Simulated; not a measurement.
Species: Sg I. Configuration: [Rn] 5f14 6d4 7s0.5 7p1.5 (fractional occupations, a model configuration).

All-electron calculation, Dirac Kohn-Sham, LDA (Slater exchange, Perdew-Wang correlation), spin-unpolarised, spherical densities, finite nucleus; open shells fill j = l - 1/2 first; Fermi nuclear charge, rms radius 5.97 fm (estimated from 0.836 A^(1/3) + 0.57 fm). Program: a radial shooting solver on a logarithmic mesh with Libxc functionals.

Energy parts (eV):
| part | energy |
|---|---|
| total | -1108208.89 |
| kinetic | 1494052.69 |
| electron-nucleus | -2988536.71 |
| Hartree | 402850.34 |
| exchange-correlation | -16575.21 |

Orbitals (lengths in bohr, moments of r in powers of bohr; <r^-3> diverges for s and p1/2; r(max) is where P^2 peaks; r(90%) holds 90 % of the orbital's charge):
[
 {"orbital": "1s1/2", "occ.": "2", "eigenvalue (eV)": "-165000.0", "r(90%)": "0.0206", "r(max)": "0.006087", "<r^4>": "8.846e-08", "<r^-3>": "-"},
 {"orbital": "2s1/2", "occ.": "2", "eigenvalue (eV)": "-32650.56", "r(90%)": "0.0718", "r(max)": "0.03847", "<r^4>": "0.00001103", "<r^-3>": "-"},
 {"orbital": "2p1/2", "occ.": "2", "eigenvalue (eV)": "-31729.22", "r(90%)": "0.0611", "r(max)": "0.02597", "<r^4>": "5.931e-06", "<r^-3>": "-"},
 {"orbital": "2p3/2", "occ.": "4", "eigenvalue (eV)": "-23767.04", "r(90%)": "0.0775", "r(max)": "0.03694", "<r^4>": "0.00001510", "<r^-3>": "59860"},
 {"orbital": "3s1/2", "occ.": "2", "eigenvalue (eV)": "-8602.946", "r(90%)": "0.175", "r(max)": "0.1099", "<r^4>": "0.0003939", "<r^-3>": "-"},
 {"orbital": "3p1/2", "occ.": "2", "eigenvalue (eV)": "-8160.428", "r(90%)": "0.167", "r(max)": "0.1005", "<r^4>": "0.0003222", "<r^-3>": "-"},
 {"orbital": "3p3/2", "occ.": "4", "eigenvalue (eV)": "-6259.978", "r(90%)": "0.197", "r(max)": "0.1219", "<r^4>": "0.0006326", "<r^-3>": "15830"},
 {"orbital": "3d3/2", "occ.": "4", "eigenvalue (eV)": "-5562.548", "r(90%)": "0.175", "r(max)": "0.09253", "<r^4>": "0.0003854", "<r^-3>": "2859"},
 {"orbital": "3d5/2", "occ.": "6", "eigenvalue (eV)": "-5215.787", "r(90%)": "0.183", "r(max)": "0.09793", "<r^4>": "0.0004607", "<r^-3>": "1995"},
 {"orbital": "4s1/2", "occ.": "2", "eigenvalue (eV)": "-2371.717", "r(90%)": "0.363", "r(max)": "0.2433", "<r^4>": "0.007515", "<r^-3>": "-"},
 {"orbital": "4p1/2", "occ.": "2", "eigenvalue (eV)": "-2159.848", "r(90%)": "0.361", "r(max)": "0.2377", "<r^4>": "0.007336", "<r^-3>": "-"},
 {"orbital": "4p3/2", "occ.": "4", "eigenvalue (eV)": "-1630.448", "r(90%)": "0.418", "r(max)": "0.2776", "<r^4>": "0.01322", "<r^-3>": "4509"},
 {"orbital": "4d3/2", "occ.": "4", "eigenvalue (eV)": "-1297.432", "r(90%)": "0.417", "r(max)": "0.2637", "<r^4>": "0.01281", "<r^-3>": "788.3"},
 {"orbital": "4d5/2", "occ.": "6", "eigenvalue (eV)": "-1207.170", "r(90%)": "0.432", "r(max)": "0.2743", "<r^4>": "0.01486", "<r^-3>": "531.6"},
 {"orbital": "4f5/2", "occ.": "6", "eigenvalue (eV)": "-768.3118", "r(90%)": "0.419", "r(max)": "0.2260", "<r^4>": "0.01286", "<r^-3>": "141.7"},
 {"orbital": "4f7/2", "occ.": "8", "eigenvalue (eV)": "-742.4027", "r(90%)": "0.426", "r(max)": "0.2306", "<r^4>": "0.01378", "<r^-3>": "129.7"},
 {"orbital": "5s1/2", "occ.": "2", "eigenvalue (eV)": "-575.6181", "r(90%)": "0.713", "r(max)": "0.4887", "<r^4>": "0.1148", "<r^-3>": "-"},
 {"orbital": "5p1/2", "occ.": "2", "eigenvalue (eV)": "-484.1260", "r(90%)": "0.735", "r(max)": "0.4954", "<r^4>": "0.1285", "<r^-3>": "-"},
 {"orbital": "5p3/2", "occ.": "4", "eigenvalue (eV)": "-338.9308", "r(90%)": "0.854", "r(max)": "0.5726", "<r^4>": "0.2346", "<r^-3>": "1227"},
 {"orbital": "5d3/2", "occ.": "4", "eigenvalue (eV)": "-205.2076", "r(90%)": "0.936", "r(max)": "0.5983", "<r^4>": "0.3352", "<r^-3>": "188.7"},
 {"orbital": "5d5/2", "occ.": "6", "eigenvalue (eV)": "-184.1216", "r(90%)": "0.976", "r(max)": "0.6215", "<r^4>": "0.3963", "<r^-3>": "124.3"},
 {"orbital": "6s1/2", "occ.": "2", "eigenvalue (eV)": "-90.7801", "r(90%)": "1.54", "r(max)": "1.001", "<r^4>": "2.466", "<r^-3>": "-"},
 {"orbital": "6p1/2", "occ.": "2", "eigenvalue (eV)": "-61.1360", "r(90%)": "1.70", "r(max)": "1.067", "<r^4>": "3.650", "<r^-3>": "-"},
 {"orbital": "6p3/2", "occ.": "4", "eigenvalue (eV)": "-36.0696", "r(90%)": "2.09", "r(max)": "1.279", "<r^4>": "8.431", "<r^-3>": "194.4"},
 {"orbital": "5f5/2", "occ.": "6", "eigenvalue (eV)": "-32.0322", "r(90%)": "1.32", "r(max)": "0.6980", "<r^4>": "1.405", "<r^-3>": "21.18"},
 {"orbital": "5f7/2", "occ.": "8", "eigenvalue (eV)": "-28.3268", "r(90%)": "1.36", "r(max)": "0.7128", "<r^4>": "1.606", "<r^-3>": "18.85"},
 {"orbital": "7s1/2", "occ.": "0.5", "eigenvalue (eV)": "-7.8542", "r(90%)": "4.35", "r(max)": "2.518", "<r^4>": "155.4", "<r^-3>": "-"},
 {"orbital": "6d3/2", "occ.": "4", "eigenvalue (eV)": "-5.6726", "r(90%)": "3.46", "r(max)": "1.678", "<r^4>": "65.77", "<r^-3>": "13.54"},
 {"orbital": "6d5/2", "occ.": "0", "eigenvalue (eV)": "-4.2626", "r(90%)": "3.85", "r(max)": "1.800", "<r^4>": "101.1", "<r^-3>": "7.853"},
 {"orbital": "7p1/2", "occ.": "1.5", "eigenvalue (eV)": "-3.1039", "r(90%)": "5.91", "r(max)": "3.145", "<r^4>": "525.0", "<r^-3>": "-"},
 {"orbital": "7p3/2", "occ.": "0", "eigenvalue (eV)": "-1.5963", "r(90%)": "7.75", "r(max)": "4.115", "<r^4>": "1565", "<r^-3>": "10.69"}
]

The highest occupied level is 7p1/2 at -3.104 eV. The configuration is held as typed, so some empty levels lie below it. The electron density at the nucleus is 2.043e+07 e/bohr^3. The density falls to 0.001 e/bohr^3 at r = 5.04 bohr. Summed over all electrons, <r^2> = 93.30 bohr^2, which gives a Langevin (diamagnetic) susceptibility term of -73.9 x 10^-6 cm^3/mol.

The run behind this took 0.28 s on one thread (processor not recorded).
